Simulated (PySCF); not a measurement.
NICS in rings of unrelated molecules.

NICS is the negative of the GIAO shielding at a point without a nucleus: at the ring centre (0) and 1 Å above and below it (1); zz is the component along the ring normal. Level: GIAO PBE0/pcSseg-1 (PySCF, non-relativistic, gas phase) on the GFN2-xTB geometries, one conformer each. Atom numbers follow the mapped SMILES.

Question: Order these rings by mean NICS(1)zz, lowest (most negative) first (ppm).
A. ring C2–C3–C4–C5–Si7 in `[O:1]=[C:2]1[CH2:3][CH:4]=[C:5]([F:6])[SiH2:7]1`
B. ring C4–C6–C7–C8–C10 in `[F:1][CH:2]([F:3])[C@@:4]1([F:5])[CH2:6][CH2:7][C@H:8]([F:9])[CH2:10]1`
C. ring C6–C8–Si9–C10 in `[F:1][C:2]([F:3])([F:4])[CH2:5][C:6]1([Cl:7])[CH2:8][SiH2:9][CH2:10]1`
D. ring C2–C3–C5–N6–N7 in `[CH3:1][c:2]1[c:3]([F:4])[cH:5][n:6][n:7]1[SiH2:8][F:9]`
E. ring C5–C6–C7–C8–C9–C10 in `[CH3:1][Si@@:2]([NH2:3])([SiH3:4])[c:5]1[cH:6][cH:7][cH:8][cH:9][cH:10]1`
F. ring C3–C7–C8–C10 in `[F:1][SiH2:2][C@:3]1([CH:4]([F:5])[F:6])[CH2:7][C@H:8]([Cl:9])[CH2:10]1`
G. ring C3–C4–C5–C7–C9–C10 in `[CH2:1]=[N:2][C:3]1=[CH:4][C:5](=[O:6])[C:7](=[O:8])[CH:9]=[CH:10]1`

Answer: E (-28.7), D (-27.3), B (-2.5), A (-0.3), F (3.3), C (4.7), G (5.8).

| SMILES | ring | NICS(0) | NICS(1) | NICS(1)zz | HOMA | rms pucker (Å) | ring atoms with four or more neighbours |
| --- | --- | --- | --- | --- | --- | --- | --- |
| C[Si@@](N)([SiH3])c1ccccc1 | 6-membered carbocycle; formal bonds all aromatic | -8.1 | -11.4 | -28.7 | 1.00 | 0.00 | 0 |
| Cc1c(F)cnn1[SiH2]F | 5-membered ring with 2 N; formal bonds all aromatic | -13.6 | -11.1 | -27.3 | 0.91 | 0.00 | 0 |
| FC(F)[C@@]1(F)CC[C@H](F)C1 | 5-membered carbocycle; formal bonds all single | -3.6 | -3.1 | -2.5 | – | 0.17 | 5 |
| O=C1CC=C(F)[SiH2]1 | 5-membered ring with Si; formal bonds 1 double, 4 single | 2.8 | -1.0 | -0.3 | – | 0.00 | 2 |
| F[SiH2][C@]1(C(F)F)C[C@H](Cl)C1 | 4-membered carbocycle; formal bonds all single | -0.9 | -0.7 | 3.3 | – | 0.06 | 4 |
| FC(F)(F)CC1(Cl)C[SiH2]C1 | 4-membered ring with Si; formal bonds all single | 0.8 | -1.0 | 4.7 | – | 0.11 | 4 |
| C=NC1=CC(=O)C(=O)C=C1 | 6-membered carbocycle; formal bonds 2 double, 4 single | 9.3 | 1.6 | 5.8 | -0.73 | 0.01 | 0 |

NICS(0) gives another order. The isotropic NICS(1) gives another order. HOMA uses Krygowski's 1993 parameters; it is left out where a ring has a four-coordinate atom, a triple bond, no multiple bond or a kind of bond without parameters. NICS(1) and NICS(1)zz are means over the two faces.

Run times: 7 timed runs behind this (PBE0/pcSseg-1 NMR shielding; inputs of 12 to 23 atoms) needed 30 s to 1.7 min of wall time each (median 58 s), on one thread of Arm Neoverse N1 or Arm Neoverse V1 (where recorded). Some hosts were shared with other jobs.
